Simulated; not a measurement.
Computed with an electronic-structure code on PBE0-D4/def2-TZVP structures; ΔE is electronic, products minus reactants. CCSD(T)/CBS is the MP2 limit (def2-TZVPP, def2-QZVPP) plus CCSD(T) − MP2 in def2-TZVPP, frozen cores. This one scheme is used for every species. DFT in def2-TZVPP. One conformer a species, not always the lowest.

dichlorosilane + `BNC` → `BN(C)[SiH2]Cl` + HCl  (ligand exchange at the Si–Cl bond)

```json
{"species": "`Cl[SiH2]Cl`", "CAM-B3LYP-D4 energy (Eh)": "-1211.26714"}
{"species": "`BNC`", "CAM-B3LYP-D4 energy (Eh)": "-121.32656"}
{"species": "`BN(C)[SiH2]Cl`", "CAM-B3LYP-D4 energy (Eh)": "-871.74285"}
{"species": "HCl", "CAM-B3LYP-D4 energy (Eh)": "-460.83237"}
```

(1) Work out ΔE.

Largest T1 diagnostic among the species: 0.012.

Answers

(1) ΔE = (-871.74285) + (-460.83237) − (-1211.26714) − (-121.32656) = 0.01848 Eh = +48.5 kJ/mol. CCSD(T)/CBS gives +46.2 kJ/mol.

The D4 term adds −10.0 kJ/mol with B3LYP and −5.8 kJ/mol with PBE0; it sums over pairs of atoms, weighted by their polarisabilities, and B3LYP, whose exchange is more repulsive, gets the larger term. Leaving LDA and LC-ωPBE aside and taking each functional with its dispersion term where it has one, the values, not all of them listed here, spread over 5.6 kJ/mol, from CAM-B3LYP-D4 to PBE-D4. LDA lies −10.7 kJ/mol from PBE without D4.

B3LYP here is the variant with VWN-RPA as its local correlation; programs differ in this.

Wall times of runs on species here (2 to 12 atoms): CCSD(T)/def2-QZVPP single point, 0.95 s on 2 threads; PBE0-D4/def2-TZVP vibrational analysis (4 runs), 1.5 s to 3.1 min each on 2 to 4 threads. They ran on Arm Neoverse V2 or Intel Xeon Platinum 8259CL (where recorded). Some hosts were shared with other jobs. The program was a development build.
